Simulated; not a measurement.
Results of a calculation; reference values are marked as such.
Species: Hs II. Configuration: [Rn] 5f14 6d5 7s2. Level of theory: scalar-relativistic Kohn-Sham, Slater X-alpha with alpha = 0.995, spin-polarised, spherical densities, finite nucleus; open shells are filled with parallel spins first (spin-orbit coupling, left out, can overturn this in heavy ions); Fermi nuclear charge, rms radius 5.97 fm (estimated from 0.836 A^(1/3) + 0.57 fm) (a radial shooting solver on a logarithmic mesh with Libxc functionals).

X-ray form factor f0, the Fourier transform of the density (f0(0) = 107):

| sin(theta)/lambda (1/angstrom) | f0 (electrons) |
|---|---|
| 0.05 | 105.814 |
| 0.1 | 102.589 |
| 0.15 | 98.089 |
| 0.2 | 93.070 |
| 0.25 | 88.024 |
| 0.3 | 83.182 |
| 0.4 | 74.370 |
| 0.5 | 66.754 |
| 0.6 | 60.268 |
| 0.8 | 50.168 |
| 1 | 42.901 |
| 1.25 | 36.332 |
| 1.5 | 31.333 |
| 2 | 23.493 |

Time and hardware: the run behind this needed 0.37 s of wall time on one thread (processor not recorded).
